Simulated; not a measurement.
Total energies of C12H14In2 (relaxed from a model of (H2In-mu-Ph)2, whose bonding it doesn't keep) from the program at PBE0-D4/def2-SVP, gas phase (1 Eh = 27.2114 eV = 2625.5 kJ/mol). The reference geometry is relaxed at PBE-D4/def2-SVP.

```tsv
state	geometry	energy (Eh)
charge 0 singlet	reference	-845.04484
charge 1 doublet	reference	-844.73245
charge -1 doublet	reference	-845.05394
free In atom (doublet)	–	-190.10951
free H atom (doublet)	–	-0.50029
free C atom (triplet)	–	-37.76066
```

In the def2 sets In takes a core potential; there is no spin–orbit coupling.

Problem. Work out the vertical ionisation energy to the doublet.

Solution. E(charge 1 doublet) − E(charge 0 singlet) = -844.73245 − (-845.04484) = 0.31239 Eh = 8.50 eV. For comparison, −ε of the highest occupied level is 7.11 eV at this level, 1.39 eV less.

Problem. Work out the vertical electron affinity, to the doublet.

Solution. E(charge 0 singlet) − E(charge -1 doublet) = -845.04484 − (-845.05394) = 0.00910 Eh = 0.25 eV. The basis lacks diffuse functions, which makes affinities too small.

Problem. Give the fundamental gap IE − EA, the Mulliken electronegativity (IE + EA)/2 and the hardness (IE − EA)/2.

Solution. From the values in Eh: IE − EA = 0.31239 − 0.00910 = 0.30329 Eh = 8.25 eV; (IE + EA)/2 = 4.37 eV; (IE − EA)/2 = 4.13 eV. The HOMO–LUMO gap of the same run is 5.65 eV, 2.60 eV smaller than the fundamental gap.

Problem. What is the binding energy per atom against free atoms?

Solution. Atoms: 2 × (-190.10951) + 14 × (-0.50029) + 12 × (-37.76066) = -840.35100 Eh. Binding: -840.35100 − (-845.04484) = 4.69384 Eh = 127.73 eV, or 4.56 eV for each of 28 atoms (no zero-point energy, no counterpoise term).

At PBE0-D4/def2-SVP the highest occupied level of the charge -1 doublet lies above zero (up to 1.08 eV). By energy differences its removal costs 0.25 eV (vertical, to the charge 0 singlet, at PBE0-D4/def2-SVP); self-interaction error and the lack of diffuse functions both raise the level.

Timing: 3 timed runs behind this (PBE0-D4/def2-SVP single point; inputs of 28 atoms) needed 16 to 60 s of wall time each, on 4 threads of Arm Neoverse V1. Launch command: `dft run in.yaml --threads 4 --pin off --events-out ev --progress --plain --max-ram 6963MiB`. The hosts were shared with other jobs. The program was a development build.
